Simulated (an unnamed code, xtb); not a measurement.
One start, two levels: Ge(CH3)4, start shape: trigonal monopyramidal.

```xyz
17

Ge    -0.1623    -0.3440    -0.3621
C      0.4431     0.9392     0.9886
H      0.6097     0.4216     1.9333
H      1.3733     1.4021     0.6595
H     -0.3166     1.7087     1.1256
C     -0.2657     1.0972    -1.6848
H      0.0326     2.0379    -1.2222
H      0.4013     0.8750    -2.5179
H     -1.2886     1.1816    -2.0518
C     -1.7216    -0.7723     0.7437
H     -2.3287    -1.5249     0.2406
H     -1.3893    -1.1589     1.7071
H     -2.3156     0.1283     0.8994
C      1.5004    -1.3568    -0.1450
H      1.4917    -2.2180    -0.8131
H      2.3498    -0.7182    -0.3874
H      1.5862    -1.6987     0.8864
```
Charge 0, spin multiplicity 1.

With GFN2-xTB in xtb 6.7.1 the first stationary point (first-order saddle, 103i cm⁻¹; tetrahedral at Ge, one methyl group eclipsed) lies 24.9 kcal/mol below the start; after following the imaginary mode down by a further 0.65 kcal/mol, the intended bonds are there, in a shape that is tetrahedral; point group Td.

Q: What does PBE0/def2-TZVP, restricted (unnamed code) give from the same start?

A: The same connectivity: the first stationary point (first-order saddle, 125i cm⁻¹; tetrahedral at Ge, one methyl group eclipsed) lies 29.1 kcal/mol below the start; after following the imaginary mode down by a further 0.93 kcal/mol, the intended bonds are there, in a shape that is tetrahedral; point group Td.
Bond lengths (Å): Ge1–C2 1.961, Ge1–C6 1.961, Ge1–C10 1.961, Ge1–C14 1.961, C2–H3 1.092, C2–H4 1.092, C2–H5 1.092, C6–H7 1.092, C6–H8 1.092, C6–H9 1.092, C10–H11 1.092, C10–H12 1.092, C10–H13 1.092, C14–H15 1.092 (the first ones only); angles (°): C2–Ge1–C6 109.5, C2–Ge1–C10 109.5, C2–Ge1–C14 109.5, C6–Ge1–C10 109.5, C6–Ge1–C14 109.5, C10–Ge1–C14 109.5, Ge1–C2–H3 110.7, Ge1–C2–H4 110.7, Ge1–C2–H5 110.7, H3–C2–H4 108.2, H3–C2–H5 108.2, H4–C2–H5 108.2, Ge1–C6–H7 110.7, Ge1–C6–H8 110.7 (the first ones only).  Bonds are judged by distance (1.2 times the sum of covalent radii, 1.32 for bridging hydrogen, 1.5 where pieces are held stiffly; atoms across a flat four-ring of two O, N, S or halogen bridges, and doubly bridged s-block atoms, are not joined).
